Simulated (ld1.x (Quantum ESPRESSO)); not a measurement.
Pseudopotential generation for ytterbium: PAW, PBE, non-relativistic.

Input for ld1.x (Quantum ESPRESSO) 7.5:

```
&input
   title='Yb', zed=70., rel=0, dft='PBE', iswitch=3,
   config='[Xe] 4f13 5d1 6s1.75 6p0.25',
   nld=3, rlderiv=3.05, eminld=-6.0, emaxld=5.0, deld=0.02
 /
 &inputp
   pseudotype=3, lpaw=.true., tm=.true., lloc=-1, rcloc=2.20,
   nlcc=.true., new_core_ps=.true., rcore=2.25,
   which_augfun='BESSEL', rmatch_augfun=1.40,
   file_pseudopw='Yb.UPF', file_wfcaegen='ae.wfc', file_wfcncgen='nc.wfc', file_beta='beta', file_chi='chi', file_wfcusgen='us.wfc'
 /
6
5S  1  0   2.00   0.00  1.90  2.30  0.0
6S  2  0   1.75   0.00  1.90  2.30  0.0
5P  2  1   6.00   0.00  2.45  2.80  0.0
6P  3  1   0.25   0.00  2.45  2.80  0.0
5D  3  2   1.00   0.00  1.90  2.35  0.0
5D  3  2   0.00   2.65  1.90  2.35  0.0
 &test
   configts(1)='5s2 5p6 5d1 6s1.75 6p0.25'
 /
```

Command:

```bash
ld1.x < Yb.in > Yb.out
```

The program printed (shortened: banner, matrices, multipoles, cross overlaps and the repeated all-electron block are left out):

```
Program LD1 v.7.5
     --------------------------- All-electron run ----------------------------

     Yb

     atomic number is 70.00
     dft =PBE   lsd =0 sic =0 latt =0  beta=0.20 tr2=1.0E-14
     Exchange-correlation= PBE
                           (   1   4   3   4   0   0   0)
     mesh =1269 r(mesh) =  99.63413 a.u. xmin = -7.00 dx = 0.01250
     1 Ry =  13.60569312 eV

     n l     nl                  e(Ry)          e(Ha)          e(eV)
     1 0     1S 1( 2.00)     -4172.0621     -2086.0310    -56763.7965
     2 0     2S 1( 2.00)      -677.0315      -338.5158     -9211.4831
     2 1     2P 1( 6.00)      -647.1757      -323.5879     -8805.2743
     3 0     3S 1( 2.00)      -151.7684       -75.8842     -2064.9136
     3 1     3P 1( 6.00)      -138.1411       -69.0706     -1879.5057
     4 0     4S 1( 2.00)       -29.3581       -14.6791      -399.4376
     4 1     4P 1( 6.00)       -23.8134       -11.9067      -323.9972
     3 2     3D 1(10.00)      -112.7498       -56.3749     -1534.0389
     5 0     5S 1( 2.00)        -3.6830        -1.8415       -50.1100
     5 1     5P 1( 6.00)        -2.1988        -1.0994       -29.9159
     4 2     4D 1(10.00)       -13.7987        -6.8994      -187.7410
     4 3     4F 1(13.00)        -1.1277        -0.5639       -15.3438
     5 2     5D 1( 1.00)        -0.2188        -0.1094        -2.9771
     6 0     6S 1( 1.75)        -0.3103        -0.1551        -4.2218
     6 1     6P 1( 0.25)        -0.1178        -0.0589        -1.6025

     final scf error:  1.9E-15 reached in  32 iterations

     Etot =  -26789.864439 Ry,  -13394.932219 Ha, -364494.674360 eV

     Ekin =   26782.441007 Ry,   13391.220504 Ha,  364393.673430 eV
     Encl =  -63759.798545 Ry,  -31879.899273 Ha, -867496.252588 eV
     Eh   =   10746.003530 Ry,    5373.001765 Ha,  146206.826330 eV
     Exc  =    -558.510431 Ry,    -279.255216 Ha,   -7598.921531 eV

     normalization and overlap integrals

     s(1S/1S) =  1.000000  <r> =   0.0217  <r2> =    0.0006  r(max) =   0.0143
     s(2S/2S) =  1.000000  <r> =   0.0917  <r2> =    0.0099  r(max) =   0.0782
     s(2P/2P) =  1.000000  <r> =   0.0777  <r2> =    0.0073  r(max) =   0.0609
     s(3S/3S) =  1.000000  <r> =   0.2343  <r2> =    0.0626  r(max) =   0.2152
     s(3P/3P) =  1.000000  <r> =   0.2242  <r2> =    0.0581  r(max) =   0.2047
     s(4S/4S) =  1.000000  <r> =   0.5262  <r2> =    0.3123  r(max) =   0.4912
     s(4P/4P) =  1.000000  <r> =   0.5361  <r2> =    0.3267  r(max) =   0.4912
     s(3D/3D) =  1.000000  <r> =   0.1974  <r2> =    0.0456  r(max) =   0.1615
     s(5S/5S) =  1.000000  <r> =   1.2986  <r2> =    1.8985  r(max) =   1.1491
     s(5P/5P) =  1.000000  <r> =   1.4652  <r2> =    2.4440  r(max) =   1.2542
     s(4D/4D) =  1.000000  <r> =   0.5607  <r2> =    0.3646  r(max) =   0.4912
     s(4F/4F) =  1.000000  <r> =   0.7084  <r2> =    0.6541  r(max) =   0.4731
     s(5D/5D) =  1.000000  <r> =   2.6334  <r2> =    8.6824  r(max) =   1.7798
     s(6S/6S) =  1.000000  <r> =   3.9864  <r2> =   18.0765  r(max) =   3.4093
     s(6P/6P) =  1.000000  <r> =   5.3903  <r2> =   33.5932  r(max) =   4.3776

     ------------------------ End of All-electron run ------------------------

     --------------------- Generating PAW atomic setup --------------------

      Generating local potential from pseudized AE potential:
      Matching radius rcloc =   2.2000

      Local pseudo, rcloc= 2.174 Estimated cut-off energy=     5.28 Ry

      Computing core charge for nlcc:

       r > 2.26 : true rho core
      Core charge pseudized with two Bessel functions
      Integrated core pseudo-charge :   1.55
      Wfc-us  5S rcutus= 2.285  Estimated cut-off energy=    10.79 Ry
      Wfc-us  6S rcutus= 2.285  Estimated cut-off energy=    21.94 Ry
      Wfc-us  5P rcutus= 2.791  Estimated cut-off energy=    11.29 Ry
      Wfc-us  6P rcutus= 2.791  Estimated cut-off energy=    21.20 Ry
      Wfc-us  5D rcutus= 2.343  Estimated cut-off energy=    20.65 Ry
      Wfc-us  5D rcutus= 2.343  Estimated cut-off energy=    37.92 Ry

     Required augmentation: BESSEL   radius:    1.400000
     Suggested rho cutoff for augmentation:  50.40 Ry

     Estimated PAW energy = -620.865343 Ryd

     ------------------- End of pseudopotential generation -------------------

     Computing logarithmic derivative in   3.06569
     Computing logarithmic derivative in   3.06569
     Computing the partial wave expansion
     R is outside the sphere for l=    0 j= 0.00
     R is outside the sphere for l=    0 j= 0.00
     R is outside the sphere for l=    1 j= 0.00
     R is outside the sphere for l=    1 j= 0.00
     R is outside the sphere for l=    2 j= 0.00
     R is outside the sphere for l=    2 j= 0.00

     ---------------------- Testing the pseudopotential ----------------------

     Yb

     atomic number is 70.00   valence charge is 11.00
     dft = SLA  PW   PBX  PBC   lsd =0 sic =0 latt =0  beta=0.20 tr2=1.0E-14
     mesh =1269 r(mesh) =  99.63413 xmin = -7.00 dx = 0.01250

     n l     nl             e AE (Ry)        e PS (Ry)    De AE-PS (Ry)
     1 0     5S   1( 2.00)       -3.68302       -3.68302        0.00000
     2 1     5P   1( 6.00)       -2.19878       -2.19878        0.00000
     3 2     5D   1( 1.00)       -0.21881       -0.21881        0.00000
     2 0     6S   1( 1.75)       -0.31029       -0.31029        0.00000
     3 1     6P   1( 0.25)       -0.11778       -0.11778        0.00000

     eps = 6.3E-16  iter =  1

     Etot =  -26789.864439 Ry,  -13394.932219 Ha, -364494.674360 eV
     Etotps =  -620.865343 Ry,    -310.432672 Ha,   -8447.303334 eV

     Ekin =     152.503197 Ry,      76.251599 Ha,    2074.911700 eV
     Encl =    -273.543387 Ry,    -136.771693 Ha,   -3721.747374 eV
     Ehrt =      58.685277 Ry,      29.342639 Ha,     798.453873 eV
     Ecxc =    -558.510431 Ry,    -279.255216 Ha,   -7598.921532 eV
     (Ecc =      -1.053061 Ry,      -0.526531 Ha,     -14.327629 eV)

     ---------------------- End of pseudopotential test ----------------------
```

The ghost test of this file was not conclusive. Its overlap operator is not positive definite in a basis up to 400 Ry (lowest eigenvalue p -1.48, d -0.05), so the file is unfit for use: the generalised eigenproblem breaks down once the basis is large enough, and its test numbers describe a broken file.

Generation and configuration tests took about 1.6 s on one core of a shared server CPU.

Transferability test of the new file with ld1.x, input:

```
&input
   title='Yb', zed=70., rel=0, dft='PBE', iswitch=2,
   config='[Xe] 4f13 5d1 6s1.75 6p0.25'
 /
 &test
   file_pseudo='Yb.UPF', nconf=8,
   configts(1)='5s2 5p6 5d1 6s1.75 6p0.25',
   configts(2)='5s2 5p6 5d1 6s2 6p0',
   configts(3)='5s2 5p6 5d1 6s1 6p0',
   configts(4)='5s2 5p6 5d1 6s0 6p0',
   configts(5)='5s2 5p6 5d1 6s0 6p2',
   configts(6)='5s1 5p6 5d1 6s2 6p0',
   configts(7)='5s2 5p6 5d1 6s1 6p1',
   configts(8)='5s2 5p6 5d1 6s0 6p1'
 /
```

```bash
ld1.x < Yb.test.in > Yb.test.out
```

Pseudopotential blocks of its output, shortened (energy terms left out):

```
     ---------------------- Testing the pseudopotential ----------------------

     n l     nl             e AE (Ry)        e PS (Ry)    De AE-PS (Ry)
     1 0     5S   1( 2.00)       -3.68302       -3.68302       -0.00000
     2 1     5P   1( 6.00)       -2.19878       -2.19878       -0.00000
     3 2     5D   1( 1.00)       -0.21881       -0.21881       -0.00000
     2 0     6S   1( 1.75)       -0.31029       -0.31029       -0.00000
     3 1     6P   1( 0.25)       -0.11778       -0.11778       -0.00000

     eps = 4.8E-16  iter =  1

     Etot =  -26789.864439 Ry,  -13394.932219 Ha, -364494.674362 eV
     Etotps =  -620.865343 Ry,    -310.432672 Ha,   -8447.303334 eV

     ---------------------- End of pseudopotential test ----------------------

          ---------------------- Testing the pseudopotential ----------------------

     n l     nl             e AE (Ry)        e PS (Ry)    De AE-PS (Ry)
     1 0     5S   1( 2.00)       -3.66063       -3.64396       -0.01667  !
     2 1     5P   1( 6.00)       -2.17656       -2.16897       -0.00759  !
     3 2     5D   1( 1.00)       -0.20085       -0.19795       -0.00290
     2 0     6S   1( 2.00)       -0.29771       -0.29802        0.00031
     3 1     6P   1( 0.00)       -0.10733       -0.10512       -0.00221

     eps = 3.4E-16  iter = 23

     Etot =  -26789.912297 Ry,  -13394.956149 Ha, -364495.325512 eV
     Etotps =  -620.913752 Ry,    -310.456876 Ha,   -8447.961969 eV
     dEtot_ae =      -0.047859 Ry
     dEtot_ps =      -0.048409 Ry,   Delta E=       0.000550 Ry

     ---------------------- End of pseudopotential test ----------------------

          ---------------------- Testing the pseudopotential ----------------------

     n l     nl             e AE (Ry)        e PS (Ry)    De AE-PS (Ry)
     1 0     5S   1( 2.00)       -4.12940       -4.13918        0.00978  !
     2 1     5P   1( 6.00)       -2.64490       -2.65031        0.00541  !
     3 2     5D   1( 1.00)       -0.63906       -0.64175        0.00269
     2 0     6S   1( 1.00)       -0.67504       -0.67516        0.00012
     3 1     6P   1( 0.00)       -0.43651       -0.43839        0.00188

     eps = 1.6E-15  iter = 19

     Etot =  -26789.429741 Ry,  -13394.714871 Ha, -364488.759997 eV
     Etotps =  -620.430521 Ry,    -310.215260 Ha,   -8441.387272 eV
     dEtot_ae =       0.434698 Ry
     dEtot_ps =       0.434822 Ry,   Delta E=      -0.000125 Ry

     ---------------------- End of pseudopotential test ----------------------

          ---------------------- Testing the pseudopotential ----------------------

     n l     nl             e AE (Ry)        e PS (Ry)    De AE-PS (Ry)
     1 0     5S   1( 2.00)       -4.68223       -4.70397        0.02175  !
     2 1     5P   1( 6.00)       -3.19476       -3.20787        0.01312  !
     3 2     5D   1( 1.00)       -1.14694       -1.15499        0.00805  !
     2 0     6S   1( 0.00)       -1.09612       -1.09766        0.00154
     3 1     6P   1( 0.00)       -0.80780       -0.81642        0.00862  !

     eps = 6.1E-15  iter = 14

     Etot =  -26788.547894 Ry,  -13394.273947 Ha, -364476.761860 eV
     Etotps =  -619.548011 Ry,    -309.774006 Ha,   -8429.380119 eV
     dEtot_ae =       1.316545 Ry
     dEtot_ps =       1.317332 Ry,   Delta E=      -0.000787 Ry

     ---------------------- End of pseudopotential test ----------------------
```

The test run then stopped with an error in new_paw_hamiltonian: “negative rho”.
